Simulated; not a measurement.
Compare A (`[GaH2][CH]1CO1`) with its isomer B (`C[C](=O)[GaH2]`).

Isolated molecules relaxed with PBE0-D4/def2-TZVP; ΔE leaves out vibrations. CCSD(T)/CBS adds triple-zeta CCSD(T) − MP2 to the extrapolated MP2 energy (def2 sets, frozen cores). Functionals use def2-TZVPP. B3LYP here is the variant with VWN-RPA as its local correlation; programs differ in this. For Ga outer-core shells are correlated without core-valence functions, which leaves a few kJ/mol of doubt a bond. Scalar relativity is left out up to krypton.

(1) Which is lower in electronic energy at CCSD(T)/CBS, and by how much? (Estimate.)

(2) Give E(B) − E(A) in kJ/mol with PBE0-D4, B2PLYP, B3LYP-D4, MP2/def2-TZVPP, BLYP-D4, CCSD/def2-TZVPP, LDA (SPW92). (Best estimate.)

(3) Does the order hold for the free energy at 298.15 K (harmonic terms from PBE0-D4)? (Best estimate.)

Largest T1 diagnostic: 0.017.

## Answers

(1) The calculation gave: B, by 107.4 kJ/mol.

(2) The calculation gave: PBE0-D4 -101.3, B2PLYP -115.9, B3LYP-D4 -119.4, MP2/def2-TZVPP -100.7, BLYP-D4 -127.7, CCSD/def2-TZVPP -106.4, LDA (SPW92) -99.5. None reverses the order clearly.

(3) The calculation gave: Yes: G(B) − G(A) = -114.8 kJ/mol.

At CCSD(T), def2-SVP lies −13.3 kJ/mol from the extrapolated value and def2-TZVPP −0.4 kJ/mol. From BLYP to BHLYP (50 % exact exchange), in def2-TZVPP and without D4, E(B) − E(A) moves by +13.6 kJ/mol.

Wall times of runs on species here (9 atoms): BLYP-D4/def2-TZVPP single point (2 runs), 2.2 to 2.5 s each; B3LYP-D4/def2-TZVPP single point (2 runs), 4.9 to 5.5 s each; PBE0-D4/def2-TZVP relaxation (2 runs), 1.7 min each; PBE0-D4/def2-TZVP vibrational analysis (2 runs), 2.4 to 2.6 min each. They ran on 2 threads of Arm Neoverse V2. The hosts were shared, and the program was a development build.
